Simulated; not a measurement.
Geometry optimisation, DFT PBE, scalar-relativistic, plane waves, PAW.

Input file:

```yaml
crystal:
  lattice:
    - [7.53, 0.0, 0.0]
    - [-3.765, 6.521171, 0.0]
    - [0.0, 0.0, 12.0]
  atoms:
    - { symbol: B, position: [0.0, 0.0, 0.0833333] }
    - { symbol: "N", position: [0.2222222, 0.1111111, 0.0833333] }
    - { symbol: B, position: [0.0, 0.3333333, 0.0833333] }
    - { symbol: "N", position: [0.2222222, 0.4444444, 0.0833333] }
    - { symbol: B, position: [0.0, 0.6666667, 0.0833333] }
    - { symbol: "N", position: [0.2222222, 0.7777778, 0.0833333] }
    - { symbol: B, position: [0.3333333, 0.0, 0.0833333] }
    - { symbol: "N", position: [0.5555556, 0.1111111, 0.0833333] }
    - { symbol: B, position: [0.3333333, 0.3333333, 0.0833333] }
    - { symbol: "N", position: [0.5555556, 0.4444444, 0.0833333] }
    - { symbol: B, position: [0.3333333, 0.6666667, 0.0833333] }
    - { symbol: "N", position: [0.5555556, 0.7777778, 0.0833333] }
    - { symbol: B, position: [0.6666667, 0.0, 0.0833333] }
    - { symbol: "N", position: [0.8888889, 0.1111111, 0.0833333] }
    - { symbol: B, position: [0.6666667, 0.3333333, 0.0833333] }
    - { symbol: "N", position: [0.8888889, 0.4444444, 0.0833333] }
    - { symbol: B, position: [0.6666667, 0.6666667, 0.0833333] }
    - { symbol: "N", position: [0.8888889, 0.7777778, 0.0833333] }
    - { symbol: "N", position: [0.0214231, 0.290897, 0.21], spin: 1.0 }
magnetization:
  spin_polarized: true
basis:
  ecutwfc: 420.0
kpoints:
  mp_grid: { grid: [2, 2, 1] }
hamiltonian:
  xc: pbe
scf:
  occupations: { method: gaussian, width: 0.05 }
  lower_state_search: "off"
relax:
  f_tol: 0.03
  max_steps: 60
  adjacent_minimum: "off"
```

Run as:

```bash
$ dft run input.yaml --threads 2 --pin off --max-ram 5120MiB --backend cpu --events-out ev --progress --plain --runs-dir out
```

Task: Where does it end, and by what steps?

Result: It converged. Limits of this set-up: slab without dipole correction. After 7 steps the energy has fallen by 2.024 eV; N19 moved furthest, 0.62 Å. Joined: N14–N19 (1.95 → 1.54 Å).

```
step  energy less start (eV)  largest force component (eV/Å)  accepted
   0                  0.0000                           3.393       yes
   1                 -0.9556                           1.703       yes
   2                 -1.5776                           1.581       yes
   3                 -1.9155                           0.623       yes
   4                 -1.9886                           0.482       yes
   5                 -2.0175                           0.250       yes
   6                 -2.0239                           0.065       yes
   7                 -2.0243                           0.025       yes
```

```xyz
19
Lattice="7.5300 0.0000 0.0000 -3.7650 6.5212 0.0000 0.0000 0.0000 12.0000" Properties=species:S:1:pos:R:3
B 0.058 -0.003 1.010
N 1.271 0.755 1.005
B -1.238 2.263 1.356
N 0.035 2.946 1.018
B -2.490 4.371 0.938
N -1.238 5.107 0.958
B 2.527 0.027 0.978
N 3.782 0.755 1.005
B 1.266 2.218 0.981
N 2.527 2.931 0.906
B 0.014 4.371 0.937
N 1.269 5.100 0.882
B 4.996 -0.003 1.010
N 6.292 0.704 1.190
B 3.787 2.218 0.981
N 5.019 2.946 1.018
B 2.527 4.373 0.890
N 3.785 5.099 0.882
N -1.237 1.365 2.577
```

Whether the end is a true minimum wasn't checked by a vibrational analysis.

Run time: 90 s on 2 threads of Arm Neoverse V1, on a shared host, peak memory 0.97 GiB.
